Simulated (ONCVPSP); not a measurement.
# Hardness and transferability of assorted potentials

Generated with ld1.x 7.5 (TM, RRKJ, ultrasoft, PAW), atompaw 4.2 or ONCVPSP 4.0.1. The cutoff is in Ry: for ld1.x and atompaw files where the sum of valence levels is converged to 10 mRy in a Bessel basis, for ONCV files where the hardest occupied wave has 1 mHa per electron of residual kinetic energy. The error is the largest all-electron minus pseudo excitation energy over each file’s own test configurations (ionisations up to +4, promotions, holes and added fractions of an electron), all of which were solved. The labels leave out finer settings (local radius, basis sizes, second energies), which also bear on the numbers. Spin-polarised tests are not counted. The rows are a selection from randomly drawn settings: files with unsolved tests, undetermined cutoffs or missed reference levels are left out.

A true bound ghost makes a file unfit for plane-wave use even where its test errors are small: the radial tests pick states by their node count and pass the ghost by.

```csv
element,potential,cutoff (Ry),largest error (meV),bound ghosts
Be,"ONCV, PBE, non-relativistic, rc 0.90/0.75 (sp), local smoothed, core correction no, reference 1s2 2s1, qcut 12.1/9.3, projectors 2/2",123,+2.0,none
C,"ONCV, PBE, fully relativistic, rc 1.30/2.25/2.05 (spd), local smoothed, core correction yes, reference 2s2 2p0.5, qcut 4.9/6.4/4.1, projectors 3/2/2",68,+182,none
N,"ONCV, PW91, scalar-relativistic, rc 1.06/1.52 (sp), local smoothed, core correction yes, reference 2s1 2p4, qcut 8.5/8.2, projectors 3/1",52,+895,none
Cl,"ONCV, LDA (Perdew-Wang 92), scalar-relativistic, rc 1.05/1.10/1.15 (spd), local smoothed, core correction no, reference 3s2 3p3, qcut 6/8.9/9.9, projectors 2/2/2",179,+25,s
Cl,"ONCV, PW91, fully relativistic, rc 0.80/0.55/0.85 (spd), local smoothed, core correction no, reference 2s2 2p6 3s2 3p4, qcut 11.8/21.7/12.3, projectors 2/2/1",440,+11,none
Pr,"ONCV, PW91, fully relativistic, rc 1.75/2.75/2.85 (spd), local smoothed, core correction yes, reference 5s2 5p6 5d1, qcut 3.3/4.7/4.3, projectors 1/3/1",145,+433,none
Hg,"ONCV, LDA (Perdew-Zunger), scalar-relativistic, rc 2.20/2.30/2.20 (spd), local s, core correction yes, reference 5d10 6s2, qcut 2.9/3.7/7.4, projectors 0/2/3",37,+24,none
Am,"ONCV, PBE, scalar-relativistic, rc 2.20/2.65/3.35 (spd), local smoothed, core correction yes, reference 6s2 6p6 6d1 7s1, qcut 5.6/5.8/4.7, projectors 2/2/2",22,-147,none
```

Problem. Fill in the row for Hg: ONCV, PBEsol, fully relativistic, rc 1.65/1.10/1.50/0.85 (spdf), local smoothed, core correction yes, reference 4f14 5s2 5p6 5d10 6s2, qcut 7.3/6/6.9/22.5, projectors 2/2/1/2.

Solution. cutoff 417 Ry, largest error +17 meV, bound ghosts: s, p3/2, p1/2.

Problem. Fill in the row for Te: ONCV, PBE, scalar-relativistic, rc 1.40/1.60/0.85 (spd), local smoothed, core correction yes, reference 4s2 4p6 4d10 5s2 5p4, qcut 6.9/9/9.8, projectors 2/2/1.

Solution. cutoff 109 Ry, largest error -14 meV, bound ghosts: s.

Time and hardware: 10 timed runs behind this took 2.2 to 8.7 s of wall time each (median 4.7 s), on one thread (processor not recorded).
